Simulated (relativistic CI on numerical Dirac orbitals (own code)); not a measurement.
**Radial parameters of Db**

Method of calculation: Dirac-Coulomb-Breit CI, separate exchange-only KLI orbitals for each configuration, a model potential for QED, valence Slater integrals scaled by 0.85, P86 correlation energy added to each configuration (own radial code, finite nucleus).

Slater integrals F^k, G^k are unscaled and averaged over j, outside the closed core [Rn] 5f14; ζ comes from projecting the Hamiltonian with its Breit term on Σ l·s of the shell.

- 6d3 7s2: F^2(6d,6d) = 38484, F^4(6d,6d) = 24820, ζ(6d) = 2403.3 cm⁻¹; <r>(6d) = 2.603, <r^2>(6d) = 8.299 (bohr units).
- 6d2 7s2 7p: F^2(6d,6d) = 41828, F^4(6d,6d) = 27223, ζ(6d) = 3060.3, F^2(6d,7p) = 18698, G^1(6d,7p) = 14047, G^3(6d,7p) = 9566.8, ζ(7p) = 7399 cm⁻¹; <r>(6d) = 2.432, <r^2>(6d) = 7.117, <r>(7p) = 4.754, <r^2>(7p) = 26.32 (bohr units).
- 6d3 7s 7p: F^2(6d,6d) = 40740, F^4(6d,6d) = 26446, ζ(6d) = 2806.2, G^2(6d,7s) = 28106, F^2(6d,7p) = 17934, G^1(6d,7p) = 13795, G^3(6d,7p) = 9288.6, G^1(7s,7p) = 23540, ζ(7p) = 5701.8 cm⁻¹; <r>(6d) = 2.488, <r^2>(6d) = 7.502, <r>(7s) = 3.084, <r^2>(7s) = 10.79, <r>(7p) = 4.943, <r^2>(7p) = 28.67 (bohr units).

(1) Give the Racah parameters of the d shell in 6d3 7s2.

In this model ζ of a weakly bound d, f or g electron outside closed shells comes out too small, for d by up to a factor of two or three and at times with the wrong sign; that of an outer p electron is too small as well.

For a near-neutral ion this model can misplace configurations by up to about 10,000 cm⁻¹ (more where the count of f electrons changes) and terms by 10 to 25 % of their spread. Rates follow the energies as ν³ (E1, M1) or ν⁵ (E2), so they and the lifetimes can be off by large factors. The fine structure of a lone outer electron comes out too small, for d and f at times inverted, and misplaced configurations move strength between like terms.

Averages of the first 10 configurations, taken without configuration mixing, which lowers the lowest level and can move excited configurations by several eV; other configurations of the list can lie among them:

| Configuration | Parity | States | Average energy above the lowest level (eV) |
| --- | --- | --- | --- |
| 6d3 7s2 | even | 120 | 2.5 |
| 6d2 7s2 7p | odd | 270 | 4.1 |
| 6d3 7s 7p | odd | 1440 | 6.6 |
| 6d4 7s | even | 420 | 5.5 |
| 6d5 | even | 252 | 9.2 |
| 6d2 7s2 8s | even | 90 | 6.2 |
| 6d3 7s 7d | even | 2400 | 9.2 |
| 6d2 7s2 8p | odd | 270 | 7.1 |
| 6d2 7s2 9s | even | 90 | 7.5 |
| 6d2 7s2 7d | even | 450 | 7.2 |

## Answers

(1) B = F²/49 − 5F⁴/441 = 504 cm⁻¹ and C = 35F⁴/441 = 1970 cm⁻¹; values fitted to spectra at such low charge are typically 15 to 30 % smaller.

Timing: the run behind this took 7.9 s (wall time) on one thread of Arm Neoverse N1. The host was shared, so the time is rough.
